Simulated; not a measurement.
Input (BHLYP/def2-TZVPD):

Input:
```yaml
crystal:
  periodic: [false, false, false]
  atoms:
    - {symbol: Zn, position_ang: [0.00261532, 0.30952722, 0.06880012]}
    - {symbol: O, position_ang: [1.25801366, -0.35889392, -1.22220738]}
    - {symbol: H, position_ang: [1.76755228, 0.40700812, -1.50771618]}
    - {symbol: O, position_ang: [-1.26799587, -0.82251379, 0.95961016]}
    - {symbol: H, position_ang: [-1.76615436, -0.24156291, 1.54449049]}
basis:
  gaussian:
    orbitals: def2-TZVPD
hamiltonian:
  xc: {name: BHLYP}
total_charge: -1
magnetization: {spin_polarized: true, initial_magnetization: 1}
output: {forces: true}
```

End of the output:

```
integrals: 0.07 GiB planned
1091 factors; their error is unknown
mean field: 0.81 GiB planned
mean field evaluation 1: about -52544.3272 eV, gradient 2.1e1 eV
mean field evaluation 2: about -52542.8124 eV, gradient 3.5e1 eV
mean field evaluation 4: about -52546.0183 eV, gradient 6.2e-1 eV
mean field evaluation 8: about -52546.2892 eV, gradient 2.3e-1 eV
mean field evaluation 16: about -52546.2894 eV, gradient 6.4e-5 eV
mean field -52546.28938784 eV, -1931.0405178490 hartree, gradient 4.8e-5 eV, S^2 0.753013; 0 other end points of the search recorded, 0 dependent functions left out
the calculation of the forces begins
reference -52546.28955811 eV, -1931.0405241061 hartree; 25, 24 occupied and 124, 125 virtual orbitals, 1091 factors
Total energy: -52546.28955811 eV, -1931.0405241061 hartree
Atom 0 at     0.002615     0.309527     0.068800 Å, force    -0.003094    -0.366153    -0.081386 eV/Å
Atom 1 at     1.258014    -0.358894    -1.222207 Å, force     0.122883     0.714792     0.053027 eV/Å
Atom 2 at     1.767552     0.407008    -1.507716 Å, force    -0.283008    -0.561389     0.127309 eV/Å
Atom 3 at    -1.267996    -0.822514     0.959610 Å, force    -0.111167     0.671835     0.255186 eV/Å
Atom 4 at    -1.766154    -0.241563     1.544490 Å, force     0.274386    -0.459085    -0.354135 eV/Å
Dipole moment:     0.002795     0.330847     0.073539 e Å
```

The spin state was set by rule; other spins were not relaxed.
